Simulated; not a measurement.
## Nudged elastic band run: Cl₃H₃OSi

Input:

```yaml
crystal:
  periodic: [false, false, false]
  atoms:
    - { symbol: Si, position_ang: [-0.037626, -0.143783, -0.948429] }
    - { symbol: Cl, position_ang: [1.607019, -1.411217, -0.209652] }
    - { symbol: Cl, position_ang: [-0.163979, -0.694796, -3.086293] }
    - { symbol: Cl, position_ang: [-2.002967, -0.759645, -0.164078] }
    - { symbol: H, position_ang: [0.227062, 1.32559, -0.969983] }
    - { symbol: H, position_ang: [0.899304, 0.333109, 1.957136] }
    - { symbol: O, position_ang: [0.149688, 0.719252, 1.447248] }
    - { symbol: H, position_ang: [-0.678301, 0.63149, 1.97425] }
magnetization:
  spin_polarized: true
basis:
  gaussian: { orbitals: "6-31G" }
hamiltonian:
  xc: revpbe
neb:
  order_check: false
  images: 5
  f_tol: 0.05
  max_iterations: 60
  final_atoms:
    - { symbol: Si, position_ang: [-0.61402789, 0.2157985, -0.84474342] }
    - { symbol: Cl, position_ang: [2.62547729, 0.42460927, 1.86676913] }
    - { symbol: Cl, position_ang: [-0.84576193, -1.33510435, -2.35983947] }
    - { symbol: Cl, position_ang: [-2.5587979, 1.12923638, -0.47220114] }
    - { symbol: H, position_ang: [0.40078972, 1.22978829, -1.25903549] }
    - { symbol: H, position_ang: [1.44071218, 0.00022954, 1.32250179] }
    - { symbol: O, position_ang: [0.01164117, -0.4783738, 0.62664336] }
    - { symbol: H, position_ang: [-0.45983264, -1.18618383, 1.12010424] }
  initial_path:
    images:
      - { positions_ang: [[-0.037626, -0.143783, -0.948429], [1.607019, -1.411217, -0.209652], [-0.163979, -0.694796, -3.086293], [-2.002967, -0.759645, -0.164078], [0.227062, 1.32559, -0.969983], [0.899304, 0.333109, 1.957136], [0.149688, 0.719252, 1.447248], [-0.678301, 0.63149, 1.97425]] }
      - { positions_ang: [[-0.10197175, -0.04371666, -0.88214257], [1.77673326, -1.0663413, -0.17291546], [-0.18919322, -0.98472513, -2.65109492], [-2.08174966, -0.33627624, -0.30420924], [0.25307746, 1.35746617, -1.04087717], [0.96570914, 0.20011614, 1.73552438], [0.05731146, 0.56829859, 1.40177976], [-0.67971669, 0.30517843, 1.91413422]] }
      - { positions_ang: [[-0.1663175, 0.05634968, -0.81585615], [1.94644752, -0.72146559, -0.13617892], [-0.21440744, -1.27465427, -2.21589683], [-2.16053232, 0.08709252, -0.44434048], [0.27909291, 1.38934234, -1.11177134], [1.03211429, 0.06712328, 1.51391275], [-0.03506507, 0.41734518, 1.35631152], [-0.68113238, -0.02113314, 1.85401844]] }
      - { positions_ang: [[-0.23066324, 0.15641602, -0.74956972], [2.11616177, -0.37658989, -0.09944238], [-0.23962166, -1.5645834, -1.78069875], [-2.23931499, 0.51046128, -0.58447172], [0.30510837, 1.42121852, -1.18266551], [1.09851943, -0.06586959, 1.29230113], [-0.12744161, 0.26639177, 1.31084329], [-0.68254807, -0.34744471, 1.79390266]] }
      - { positions_ang: [[-0.35845146, 0.17621018, -0.78129428], [2.28593361, -0.1095235, 0.55596146], [-0.44166842, -1.48809039, -1.97374565], [-2.34580929, 0.71671965, -0.5470482], [0.33700215, 1.35740844, -1.20812217], [1.21258368, -0.04383654, 1.30236801], [-0.08108068, 0.01813658, 1.08277665], [-0.60830959, -0.62702442, 1.56930319]] }
      - { positions_ang: [[-0.48623968, 0.19600434, -0.81301885], [2.45570545, 0.15754288, 1.21136529], [-0.64371518, -1.41159737, -2.16679256], [-2.45230359, 0.92297802, -0.50962467], [0.36889593, 1.29359836, -1.23357883], [1.32664793, -0.0218035, 1.3124349], [-0.03471976, -0.23011861, 0.85471001], [-0.53407112, -0.90660413, 1.34470371]] }
      - { positions_ang: [[-0.61402789, 0.2157985, -0.84474342], [2.62547729, 0.42460927, 1.86676913], [-0.84576193, -1.33510435, -2.35983947], [-2.5587979, 1.12923638, -0.47220114], [0.40078972, 1.22978829, -1.25903549], [1.44071218, 0.00022954, 1.32250179], [0.01164117, -0.4783738, 0.62664336], [-0.45983264, -1.18618383, 1.12010424]] }
```

Launched with:

```bash
$ dft run input.yaml --threads 2 --pin off --max-ram 3072MiB --backend cpu --events-out ev --progress --plain --runs-dir out
```

Output, in part (warnings, iteration lines, the closing report on the highest movable image, with atoms numbered from 0):

```
NEB end point (image 0): max|allowed force component| = 1.640e-3 eV/Å (the criterion of neb.relax_end_points is 1.000e-2)
NEB end point (image 6): max|allowed force component| = 1.834e-2 eV/Å (the criterion of neb.relax_end_points is 1.000e-2)
NEB iter   1: max|band force component| = 1.020e1 eV/Å  barrier→ = 2.0523 eV  barrier← = 2.1509 eV  Δτ_max = 0.1983 Å  (187 SCF iters)
NEB iter   2: max|band force component| = 3.513e0 eV/Å  barrier→ = 0.7254 eV  barrier← = 0.8240 eV  Δτ_max = 0.1832 Å  (147 SCF iters)
NEB iter   3: max|band force component| = 1.329e0 eV/Å  barrier→ = 0.5943 eV  barrier← = 0.6930 eV  Δτ_max = 0.1513 Å  (141 SCF iters)
NEB iter   4: max|band force component| = 8.313e-1 eV/Å  barrier→ = 0.5034 eV  barrier← = 0.6021 eV  Δτ_max = 0.1021 Å  (142 SCF iters)
NEB iter   5: max|band force component| = 4.902e-1 eV/Å  barrier→ = 0.4410 eV  barrier← = 0.5397 eV  CI = image 3  Δτ_max = 0.1559 Å  (136 SCF iters)
NEB iter   6: max|band force component| = 2.855e-1 eV/Å  barrier→ = 0.4465 eV  barrier← = 0.5452 eV  CI = image 3  Δτ_max = 0.1521 Å  (140 SCF iters)
NEB iter   7: max|band force component| = 2.842e-1 eV/Å  barrier→ = 0.4693 eV  barrier← = 0.5679 eV  CI = image 3  Δτ_max = 0.0778 Å  (139 SCF iters)
NEB iter   8: max|band force component| = 8.972e-2 eV/Å  barrier→ = 0.4527 eV  barrier← = 0.5513 eV  CI = image 3  Δτ_max = 0.0683 Å  (141 SCF iters)
NEB iter   9: max|band force component| = 7.844e-2 eV/Å  barrier→ = 0.4470 eV  barrier← = 0.5457 eV  CI = image 3  Δτ_max = 0.0145 Å  (132 SCF iters)
NEB iter  10: max|band force component| = 2.948e-2 eV/Å  barrier→ = 0.4456 eV  barrier← = 0.5442 eV  CI = image 3  Δτ_max = 0.0000 Å  (261 SCF iters)
Total energy: -47530.20240653 eV, -1746.7027213116 hartree
Atom 0 at    -0.269230     0.183693    -0.688830 Å, force    -0.032101    -0.012125    -0.014093 eV/Å
Atom 1 at     2.394635    -0.164735     0.113863 Å, force     0.021478     0.002242     0.003154 eV/Å
Atom 2 at    -0.255473    -1.661307    -1.832505 Å, force    -0.000587     0.022125     0.010383 eV/Å
Atom 3 at    -2.436927     0.662185    -0.460511 Å, force     0.017349    -0.002579    -0.002263 eV/Å
Atom 4 at     0.312701     1.414897    -1.305553 Å, force    -0.014378    -0.018450     0.023359 eV/Å
Atom 5 at     1.059670    -0.210140     1.239786 Å, force    -0.004090    -0.008505     0.009459 eV/Å
Atom 6 at    -0.047287    -0.070109     1.128414 Å, force     0.024556     0.003281    -0.024334 eV/Å
Atom 7 at    -0.757888    -0.154485     1.805536 Å, force    -0.012228     0.014010    -0.005666 eV/Å
Dipole moment:    -0.472734     0.201590     0.566310 e Å
```

It converged. A vibrational analysis at the climbing image gives one clearly imaginary mode, 253i cm⁻¹: a first-order saddle point. The orbitals stay closed-shell, which can raise the energy where a bond breaks towards radicals; this wasn't checked here. Limits of this set-up: no polarisation functions.

Final band (atoms are numbered from 1 in the order of the input):

```tsv
image	path coordinate (Å)	energy (eV)	Si1–Cl2 (Å)	H6–O7 (Å)	Si1–O7 (Å)
0	0.00	0.00	2.20	0.99	2.55
1	1.12	0.15	2.27	0.99	2.15
2	2.24	0.26	2.33	0.99	1.99
3	3.36	0.45	2.80	1.12	1.85
4	4.30	0.01	3.62	1.61	1.75
5	5.25	-0.08	4.11	1.67	1.74
6	6.20	-0.10	4.23	1.66	1.74
```

Run time: 2.4 min on 2 threads of Intel(R) Xeon(R) Platinum 8488C (Sapphire Rapids), with other jobs on the host, peak memory 0.17 GiB.
